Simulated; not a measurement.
Neutral darmstadtium inside a hard spherical wall (all orbitals vanish at R), configuration held at [Rn] 5f14 6d9 7s1 and not refilled when levels cross. All-electron calculation, scalar-relativistic Kohn-Sham, LDA (Slater exchange, VWN5 correlation), spin-polarised, spherical densities, finite nucleus; open shells are filled with parallel spins first (spin-orbit coupling, left out, can overturn this in heavy ions); Fermi nuclear charge, rms radius 6.05 fm (estimated from 0.836 A^(1/3) + 0.57 fm). Program: a radial shooting solver on a logarithmic mesh with Libxc functionals. Eigenvalues in eV for spin up, with the zero of energy where the potential of the charges vanishes at infinity; a dash marks a level that is unbound or too diffuse for the functional's potential to be trusted. A positive occupied level is held by the wall or, in an anion where self-interaction has pushed it up, behind a barrier. The pressure on the wall is -dE/dV.

| R (bohr) | E (hartree) | kinetic (hartree) | e(5f) | e(6p) | e(7s) | e(6d) | e(7p, empty) | e(7d, empty) | pressure (GPa) |
|---|---|---|---|---|---|---|---|---|---|
| free | -44653.2974 | 58150.421 | -55.896 | -53.218 | -8.620 | -6.302 | -1.144 | - | 0 |
| 10 | -44653.2973 | 58150.422 | -55.889 | -53.212 | -8.615 | -6.296 | -1.037 | 3.061 | 0.00213 |
| 8 | -44653.2963 | 58150.433 | -55.821 | -53.145 | -8.563 | -6.238 | -0.713 | 4.912 | 0.0583 |
| 7 | -44653.2927 | 58150.465 | -55.657 | -52.987 | -8.435 | -6.099 | -0.232 | 6.766 | 0.324 |
| 6 | -44653.2772 | 58150.584 | -55.157 | -52.510 | -8.027 | -5.679 | 0.890 | 10.114 | 1.93 |
| 5 | -44653.2077 | 58151.031 | -53.672 | -51.118 | -6.714 | -4.436 | 3.740 | 16.882 | 12.7 |
| 4 | -44652.8707 | 58152.817 | -49.310 | -47.156 | -2.243 | -0.695 | 11.970 | 32.720 | 101 |
| 3 | -44650.9271 | 58161.539 | -36.269 | -35.873 | 15.670 | 11.799 | 41.241 | 78.240 | 1140 |
| 2.5 | -44646.9422 | 58178.453 | -20.628 | -22.304 | 44.370 | 29.198 | 83.890 | 135.82 | 5010 |
| 2 | -44633.2001 | 58234.545 | 12.737 | 10.074 | 122.96 | 73.127 | 189.49 | 265.87 | 29600 |
| 1.5 | -44570.9215 | 58469.713 | 100.42 | 120.34 | 383.12 | 219.08 | 506.48 | 626.16 | 271000 |

Cost: 11 timed runs behind this needed 0.4 to 0.51 s of wall time each (median 0.44 s), on one thread (processor not recorded).
